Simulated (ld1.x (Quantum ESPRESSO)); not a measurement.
**Wu–Cohen TM dataset for mercury (Hg), scalar-relativistic all-electron reference.**

mercury, norm-conserving Troullier–Martins (Kleinman–Bylander form), made with ld1.x (Quantum ESPRESSO) 7.5 (Wu–Cohen, scalar-relativistic). Core [Kr] 4d10, reference 4f14 5s2 5p6 5d9 6s0 6p0 (charge +3). Waves: 5s (bound): rc 1.35 bohr; 5p (bound): rc 1.80 bohr; 5d (bound): rc 2.00 bohr; 4f (bound): rc 0.70 bohr. Local part: all-electron potential smoothed inside 1.55 bohr (lloc = -1). Core correction: a·sin(br)/r model core, default radius (core density twice the valence density).

All-electron outer shells of the reference configuration (Wu–Cohen, scalar-relativistic, ld1.x):

| shell | level (eV) | outermost node (bohr) | outermost maximum (bohr) |
| --- | --- | --- | --- |
| 4p | -611.22 | 0.22 | 0.39 |
| 4d | -383.22 | 0.20 | 0.40 |
| 5s | -152.52 | 0.47 | 0.82 |
| 4f | -130.44 | – | 0.37 |
| 5p | -100.59 | 0.50 | 0.92 |
| 5d | -42.52 | 0.55 | 1.15 |
| 6s | -34.16 | 1.07 | 2.00 |
| 6p | -23.97 | 1.24 | 2.44 |

Q: Is a potential produced?

A: No. ld1.x (Quantum ESPRESSO) 7.5 stopped with "run_pseudo: Errors in PS-KS equation": the pseudo-atom solver did not find the valence states with the expected number of nodes, which is the usual sign of a ghost state.

Timing: the calculation behind this lasted 0.53 s of wall time on one thread (processor not recorded).
